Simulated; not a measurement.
ClSi, charge +1, triplet, at a GFN2-xTB geometry of the parent state (a state made from the parent by changing its charge; the spin is typed, not shown lowest); BLYP/6-311G**.

The input:
Input:
```yaml
crystal:
  periodic: [false, false, false]
  atoms:
    - {symbol: Si, position_ang: [-0.00000000, -0.00000000, -1.05277662]}
    - {symbol: Cl, position_ang: [0.00000000, 0.00000000, 0.86699251]}
basis:
  gaussian:
    orbitals: 6-311G__.json
hamiltonian:
  xc: blyp
total_charge: 1
magnetization: {spin_polarized: true, initial_magnetization: 2}
```
The basis file holds 6-311G** in the JSON format of the Basis Set Exchange.

Q: What does the program print? Leave out banner, timings and long lists.

A: 
```
Functional definition: BLYP
460 factors; their error is unknown
mean field evaluation 1: about -20383.0851 eV, gradient 3.2e1 eV
mean field evaluation 2: about -20333.8121 eV, gradient 8.3e1 eV
mean field evaluation 4: about -20388.1487 eV, gradient 9.9e0 eV
mean field evaluation 8: about -20388.7111 eV, gradient 1.0e-1 eV
mean field evaluation 16: about -20388.6731 eV, gradient 2.2e0 eV
mean field evaluation 32: about -20384.6803 eV, gradient 1.5e1 eV
mean field evaluation 64: about -20386.3393 eV, gradient 1.8e0 eV
mean field -20388.71120289 eV, -749.2713167413 hartree, gradient 5.5e-6 eV, S^2 2.002571; 4 other end points of the search recorded, 0 dependent functions left out
reference -20388.71145641 eV, -749.2713260581 hartree; 16, 14 occupied and 38, 40 virtual orbitals, 460 factors
Total energy: -20388.71145641 eV, -749.2713260581 hartree
```
